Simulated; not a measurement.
Program: an electronic-structure code. Geometries: PBE0-D4/def2-TZVP. ΔE: electronic, gas phase. CCSD(T)/CBS adds triple-zeta CCSD(T) − MP2 to the extrapolated MP2 energy (def2 sets, frozen cores). This one scheme is used for every species. DFT in def2-TZVPP. HSE06 is defined as in plane-wave codes. For Ga outer-core shells are correlated without core-valence functions, which leaves a few kJ/mol of doubt a bond. Scalar relativity is left out up to krypton. One conformer a species, not always the lowest.

Reaction (formal loss of a carbene): `F[CH](Cl)[GaH][Cl]` → `[CH]F` + `[Cl][GaH][Cl]`

CCSD(T)/CBS gives +47.4 kcal/mol.

(1) Another level gave +43.4 kcal/mol. Which?
A. BHLYP/def2-TZVPP
B. HSE06/def2-TZVPP
C. ωB97M-V/def2-TZVPP
D. PBE0-D4/def2-TZVPP

(2) What do rigid-rotor, harmonic-oscillator terms from PBE0-D4/def2-TZVP frequencies (298.15 K, 1 bar) make of the CCSD(T)/CBS value? (Best estimate.)

Largest T1 diagnostic among the species: 0.018.

## Answers

(1) A. BHLYP 43.4, ωB97M-V 46.9, PBE0-D4 53.4, HSE06 51.8 kcal/mol.

(2) Computed: ΔZPE = -4.0 kcal/mol, ΔH = +44.2 kcal/mol, ΔS = 154 J/(mol·K), ΔG = +33.2 kcal/mol. Modes under 50 cm⁻¹ make the entropy rough.

In def2-TZVPP, CCSD(T) changes the Hartree–Fock value by +15.9 kcal/mol (the triples alone add +1.8 kcal/mol) and MP2 changes it by +21.8 kcal/mol. From PBE to PBE0 (25 % exact exchange), in def2-TZVPP and without D4, ΔE moves by −0.9 kcal/mol.

CCSD(T)/CBS has its own doubt, a few kJ/mol and more with outer-core shells, so smaller differences from it don't rank the levels.

Wall times of runs on species here (3 to 7 atoms): PBE0-D4/def2-TZVPP single point (3 runs), 0.71 to 3.7 s each; wB97M-V/def2-TZVPP single point (3 runs), 1.8 to 14 s each; CCSD(T)/def2-TZVPP single point (3 runs), 1.8 to 37 s each; PBE0-D4/def2-TZVP vibrational analysis (3 runs), 5.5 to 53 s each. They ran on 2 to 4 threads of AMD EPYC 9R45 (where recorded). Some hosts were shared, and the program was a development build.
